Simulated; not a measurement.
Reactions of CH7FOSi2 (`O[SiH2][SiH2]CF`).

Computed with an electronic-structure code on PBE0-D4/def2-TZVP structures; ΔE is electronic, products minus reactants. CCSD(T)/CBS is the MP2 limit (def2-TZVPP, def2-QZVPP) plus CCSD(T) − MP2 in def2-TZVPP, frozen cores. This one scheme is used for every species. DFT in def2-TZVPP. For Ge outer-core shells are correlated without core-valence functions, which leaves a few kJ/mol of doubt a bond. Scalar relativity is left out up to krypton. One conformer a species, not always the lowest. Close contacts that the SMILES don't draw, and that count in the energies: Al···F 2.01 Å in `FC[SiH2][NH][AlH2]`; F···B 1.84 Å in `B[SiH2][SiH2]CF`.

```
                                                                    reaction  CCSD/CBS(def2) (eV)  r2SCAN-D4 (eV)
                           `O[SiH2][SiH2]CF` + H–F → `O[SiH2][SiH2]F` + `CF`                -1.51           -1.47
`O[SiH2][SiH2]CF` + `[NH2][GeH2][OH]` → `O[SiH2][NH][GeH2][OH]` + `FC[SiH3]`                -1.03           -0.96
                     `O[SiH2][SiH2]CF` + SiH₄ → `O[SiH2][SiH3]` + `FC[SiH3]`                -0.01           -0.01
        `O[SiH2][SiH2]CF` + `[NH2][AlH2]` → `FC[SiH2][NH][AlH2]` + `O[SiH3]`                -0.95           -0.87
                           `O[SiH2][SiH2]CF` + NH₃ → `N[SiH2]CF` + `O[SiH3]`                -0.61           -0.52
                        `O[SiH2][SiH2]CF` + CH₃SH → `CS[SiH2]O` + `FC[SiH3]`                -0.82           -0.81
                           `O[SiH2][SiH2]CF` + H₂O → `O[SiH2][SiH2]O` + `CF`                -1.07           -1.05
                           `O[SiH2][SiH2]CF` + BH₃ → `B[SiH2][SiH2]CF` + H₂O                 0.81            0.63
                        `O[SiH2][SiH2]CF` + CH₃OH → `CO[SiH2]CF` + `O[SiH3]`                -1.09           -1.00
                                       `O[SiH2][SiH2]CF` → `C[SiH2]O[SiH2]F`                -4.17           -3.99
```

**Question.** Give the CCSD(T)/CBS values in the same order. (An estimate is asked.)

**Answer.** Computed: -1.46, -1.03, 0.00, -0.94, -0.58, -0.83, -1.05, 0.72, -1.06, -4.12 eV.

Largest T1 diagnostic: 0.014, for `B[SiH2][SiH2]CF`.

Wall-clock times of runs on species here (2 to 13 atoms): PBE0-D4/def2-TZVPP single point (23 runs), 0.15 to 6 s each on 2 to 4 threads, plus one NVIDIA H100 GPU for one of the runs; CCSD(T)/def2-TZVPP single point (23 runs), 0.25 s to 6.1 min each on 2 to 4 threads, plus one NVIDIA H100 GPU for 3 of the runs; PBE0-D4/def2-TZVP relaxation (23 runs), 0.76 s to 4 min each on 2 to 4 threads, plus one NVIDIA H100 GPU for one of the runs; PBE0-D4/def2-TZVP vibrational analysis (17 runs), 0.8 s to 4.7 min each on 2 to 4 threads. They ran on various AMD EPYC, Arm Neoverse and Intel Xeon processors (where recorded). Some hosts and some GPUs were shared with other jobs. The program was a development build.
